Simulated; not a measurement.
Isolated molecules relaxed with PBE0-D4/def2-TZVP; ΔE leaves out vibrations. CCSD(T)/CBS adds triple-zeta CCSD(T) − MP2 to the extrapolated MP2 energy (def2 sets, frozen cores). This one scheme is used for every species. Functionals use def2-TZVPP. B3LYP here is the variant with VWN-RPA as its local correlation; programs differ in this. For Se outer-core shells are correlated without core-valence functions, which leaves a few kJ/mol of doubt a bond. Scalar relativity is left out up to krypton. One conformer a species, not always the lowest.

`C[Se][SiH]([Se]C)[Se]C` + `N[SiH3]` → `C[Se][SiH2]N` + `C[Se][SiH2][Se]C`  (formal exchange of groups at the Se–Si bond)

`C[Se][SiH]([Se]C)[Se]C`:

Z-matrix (Å, degrees):
```
C
Se 1 1.960
H 1 1.088 2 110.1
H 1 1.089 2 106.0 3 -118.6
H 1 1.087 2 110.4 3 122.4
Si 2 2.264 1 98.9 3 -61.9
Se 6 2.263 2 108.9 1 -176.8
Se 6 2.272 2 108.1 1 -53.8
H 6 1.488 2 113.2 1 67.1
C 7 1.957 6 97.4 2 65.9
C 8 1.958 6 95.9 2 170.5
H 10 1.088 7 106.4 6 166.3
H 10 1.089 7 109.3 6 47.4
H 10 1.087 7 110.1 6 -74.3
H 11 1.088 8 110.1 6 -64.7
H 11 1.088 8 106.5 6 176.3
H 11 1.088 8 109.6 6 57.3
```

`N[SiH3]`:

Cartesian coordinates in Å:
```
N 0.979 -0.306 -0.293
Si -0.607 0.094 0.239
H 1.768 0.212 0.059
H 1.129 -0.574 -1.253
H -0.584 0.173 1.723
H -1.160 1.386 -0.266
H -1.525 -0.985 -0.209
```

`C[Se][SiH2]N`:

```xyz
11

C     1.383    0.169   -1.343
Se    1.139    1.357    0.192
Si   -0.350    0.047    1.307
N    -1.815   -0.291    0.490
H     0.422   -0.037   -1.812
H     2.026    0.691   -2.049
H     1.861   -0.757   -1.030
H    -0.590    0.812    2.556
H     0.250   -1.284    1.584
H    -2.400    0.443    0.124
H    -1.927   -1.151   -0.020
```

`C[Se][SiH2][Se]C`:

```xyz
13

C    -2.122   -0.033   -1.542
Se   -0.934   -1.277   -0.605
Si    0.987   -0.083   -0.830
Se    2.391   -0.581    0.869
C     1.245    0.042    2.329
H    -1.930   -0.058   -2.613
H    -3.137   -0.371   -1.344
H    -1.989    0.974   -1.153
H     1.745   -0.401   -2.067
H     0.593    1.354   -0.848
H     1.717   -0.287    3.252
H     1.178    1.127    2.313
H     0.257   -0.406    2.237
```

```csv
level,ΔE (kcal/mol)
PBE-D4,1.8
PBE0-D4,1.7
r2SCAN,0.6
PBE0,0.0
B3LYP,-0.8
HF/def2-TZVPP,-1.3
HF/CBS(def2),-1.5
MP2/CBS(def2),3.6
```

What does CCSD(T)/CBS give? (Best estimate.)

The calculation gave: +2.1 kcal/mol. The listed levels differ from it by -0.3, -0.4, -1.5, -2.1, -2.9, -3.4, -3.6, 1.5 kcal/mol.

Largest T1 diagnostic among the species: 0.010.

The D4 term adds +2.9 kcal/mol with B3LYP and +1.7 kcal/mol with PBE0; it sums over pairs of atoms, weighted by their polarisabilities, and B3LYP, whose exchange is more repulsive, gets the larger term. In def2-TZVPP, CCSD(T) changes the Hartree–Fock value by +3.3 kcal/mol (the triples alone add +0.7 kcal/mol) and MP2 changes it by +4.7 kcal/mol.

CCSD(T)/CBS has its own doubt, a few kJ/mol and more with outer-core shells, so smaller differences from it don't rank the levels.

Wall times of runs on species here (7 to 17 atoms): PBE-D4/def2-TZVPP single point (4 runs), 0.65 to 3.5 s each on 2 to 4 threads, plus one NVIDIA H100 GPU for 2 of the runs; PBE0-D4/def2-TZVPP single point (4 runs), 0.6 to 3.9 s each on 2 to 4 threads, plus one NVIDIA H100 GPU for 2 of the runs; PBE0-D4/def2-TZVP relaxation (4 runs), 4 to 50 s each on 2 to 4 threads, plus one NVIDIA H100 GPU for 2 of the runs; CCSD(T)/def2-TZVPP single point (4 runs), 3.6 s to 2.4 min each on 2 to 4 threads, plus one NVIDIA H100 GPU for 2 of the runs; PBE0-D4/def2-TZVP vibrational analysis (2 runs), 15 s to 2.2 min each on 4 threads. They ran on AMD EPYC 7R13 or Arm Neoverse V2. The hosts and some GPUs were shared, so the times are rough. The program was a development build.
